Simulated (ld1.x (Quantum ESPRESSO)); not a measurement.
Logarithmic derivatives: Ru (Z = 44), RRKJ

- Element: Ru
- Generator: ld1.x (Quantum ESPRESSO) 7.5
- Type: norm-conserving RRKJ (Kleinman–Bylander form)
- Functional: PBE
- Relativity: scalar-relativistic
- Frozen core: [Ar] 3d10
- Valence charge: 16
- Reference configuration: 4s2 4p6 4d7 5s0 5p0 (charge +1)
- Partial waves: 4p (bound): rc 1.80 bohr; 4d (bound): rc 1.80 bohr; 4s (bound): rc 1.65 bohr
- Local potential: the s channel
- Core correction: Bessel-smoothed model core, default radius (core density twice the valence density)

The phase is arctan(r·u′/u) with u = r·R(r), unwrapped; energies in Ry, scanned from -8 to 5 Ry. A pole is an energy at which the radial function vanishes at the test radius. The pseudo phase is shifted by a multiple of π to meet the all-electron one at the reference energy, and phase errors are pseudo minus all-electron; the curves can meet again beyond the range given. Levels narrower than the energy grid can be missing from the lists of poles.

```json
{"channel": "s", "radius (bohr)": "1.96", "reference energy (Ry)": "-6.16", "poles, all-electron": "-5.88", "poles, pseudo": "-5.88, 3.68", "unbroken range about the reference energy with phases within 0.05 rad": "below -2.3", "phase error 1 Ry above the reference energy (rad)": "-0.005"}
{"channel": "p", "radius (bohr)": "1.96", "reference energy (Ry)": "-3.96", "poles, all-electron": "-3.45", "poles, pseudo": "-3.46", "unbroken range about the reference energy with phases within 0.05 rad": "below -0.7", "phase error 1 Ry above the reference energy (rad)": "-0.007"}
{"channel": "d", "radius (bohr)": "1.96", "reference energy (Ry)": "-0.92", "poles, all-electron": "0.42", "poles, pseudo": "0.34", "unbroken range about the reference energy with phases within 0.05 rad": "below 1.8", "phase error 1 Ry above the reference energy (rad)": "-0.011"}
```

Phases in the d channel:

| E (Ry) | all-electron | pseudo |
| --- | --- | --- |
| -8.00 | 1.378 | 1.377 |
| -7.52 | 1.371 | 1.369 |
| -7.04 | 1.362 | 1.361 |
| -6.56 | 1.353 | 1.351 |
| -6.08 | 1.342 | 1.340 |
| -5.60 | 1.330 | 1.327 |
| -5.12 | 1.315 | 1.312 |
| -4.64 | 1.296 | 1.292 |
| -4.16 | 1.272 | 1.268 |
| -3.68 | 1.241 | 1.236 |
| -3.20 | 1.196 | 1.190 |
| -2.72 | 1.127 | 1.120 |
| -2.24 | 1.004 | 0.994 |
| -1.76 | 0.724 | 0.710 |
| -1.28 | -0.085 | -0.093 |
| -0.80 | -1.028 | -1.028 |
| -0.32 | -1.373 | -1.379 |
| 0.16 | -1.520 | -1.532 |
| 0.64 | -1.606 | -1.624 |
| 1.12 | -1.666 | -1.695 |
| 1.60 | -1.717 | -1.760 |
| 2.08 | -1.766 | -1.831 |
| 2.56 | -1.818 | -1.924 |
| 3.04 | -1.880 | -2.066 |
| 3.52 | -1.961 | -2.328 |
| 4.00 | -2.079 | -2.877 |
| 4.48 | -2.271 | -3.649 |
| 4.96 | -2.617 | -4.114 |

Run time: the calculation behind this needed 2.2 s on one thread (processor not recorded).
